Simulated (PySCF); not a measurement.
B₃H₅N₃, SMILES [B]1NBNBN1 (connectivity only; charge and spin as stated), charge +1, multiplicity 1. Heavy atoms are numbered as in [B:1]1[NH:2][BH:3][NH:4][BH:5][NH:6]1. Hydrogens are named by the atom that carries them.

Geometry optimised at B3LYP-D3(BJ)/def2-SVP. The multiplicity is an assumed one; no other spin state was optimised. The isomer is the one that the SMILES or the coordinates give; other isomers of the formula were not compared.

Calculation: PBE/def2-TZVP (PySCF).

Atomic charges (e), one atom of each kind:

```json
[
 {"atom": "B1", "IAO": "0.63", "Löwdin": "-0.26", "meta-Löwdin": "[?]", "Mulliken": "0.15"},
 {"atom": "N2 (NH)", "IAO": "-0.44", "Löwdin": "0.37", "meta-Löwdin": "-0.31", "Mulliken": "-0.11"},
 {"atom": "B3 (BH)", "IAO": "0.25", "Löwdin": "-0.38", "meta-Löwdin": "[?]", "Mulliken": "0.08"},
 {"atom": "N4 (NH)", "IAO": "-0.42", "Löwdin": "0.31", "meta-Löwdin": "-0.30", "Mulliken": "-0.15"},
 {"atom": "H on N2", "IAO": "0.35", "Löwdin": "0.26", "meta-Löwdin": "0.32", "Mulliken": "0.29"},
 {"atom": "H on B3", "IAO": "0.07", "Löwdin": "0.10", "meta-Löwdin": "[?]", "Mulliken": "0.10"},
 {"atom": "H on N4", "IAO": "0.33", "Löwdin": "0.26", "meta-Löwdin": "0.29", "Mulliken": "0.27"}
]
```

Task: Fill in the missing entries. (The exact figures need the calculation; the answer reports its results.)

Result: 
- B1, meta-Löwdin: 0.52
- B3 (BH), meta-Löwdin: 0.17
- H on B3, meta-Löwdin: 0.07

Task: Give the Mayer and Wiberg (Löwdin basis) orders of the bonds. (An estimate is asked for; the answer gives what the named calculation found.)

Result: 
```json
[
 {"bond": "B1–N2", "Mayer": "1.55", "Wiberg": "1.79"},
 {"bond": "N2–B3", "Mayer": "0.99", "Wiberg": "1.27"},
 {"bond": "B3–N4", "Mayer": "1.30", "Wiberg": "1.53"},
 {"bond": "N4–B5", "Mayer": "1.30", "Wiberg": "1.53"},
 {"bond": "B1–N6", "Mayer": "1.55", "Wiberg": "1.79"},
 {"bond": "B5–N6", "Mayer": "0.99", "Wiberg": "1.27"}
]
```
